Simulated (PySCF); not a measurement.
BF$_{2}$, charge +1, singlet, at the geometry optimised at the base level (a state made from the parent by changing its charge); HF/cc-pVDZ, frequencies (PySCF).

Input for PySCF:
```python
from pyscf import gto, scf
from pyscf.hessian import thermo

mol = gto.M(
    atom='''
F    -0.000000   -0.000000   -1.212660
B     0.000000    0.000000    0.000000
F     0.000000    0.000000    1.212660
''',
    basis='cc-pvdz',
    charge=1,
    spin=0,
    verbose=3,
)

mf = scf.RHF(mol)
mf.kernel()
hess = mf.Hessian().kernel()
freq = thermo.harmonic_analysis(mf.mol, hess)
print('frequencies / cm-1', freq['freq_wavenumber'].round(1))
th = thermo.thermo(mf, freq['freq_au'], 298.15, 101325)
thermo.dump_thermo(mf.mol, th)
```

It wrote (shortened):

```
converged SCF energy = -223.30532918463
frequencies / cm-1 [ 421.8  421.8 1076.5 2209.3]
temperature 298.1500 [K]
pressure 101325.00 [Pa]
Rotational constants [GHz] inf 9.04465 9.04465
Symmetry number 2
Zero-point energy (ZPE) 0.00941 [Eh]   24699.473 [J/mol]
                           tot       elec      trans        rot        vib
Entropy [J/mol/K]       221.799      0.000    157.234     56.862      7.702
Cv [J/mol/K]             33.973      0.000     12.472      8.314     13.187
Cp [J/mol/K]             42.287      0.000     20.786      8.314     13.187
Internal energy [J/mol]                      3718.434   2478.956  26288.121
Internal energy [Eh]   -223.29296  -223.30533
Enthalpy [J/mol]                             6197.391   2478.956  26288.121
Enthalpy [Eh]          -223.29201
Gibbs free energy [J/mol]                  -40681.965 -14474.594  23991.640
Gibbs free energy [Eh] -223.31720
```
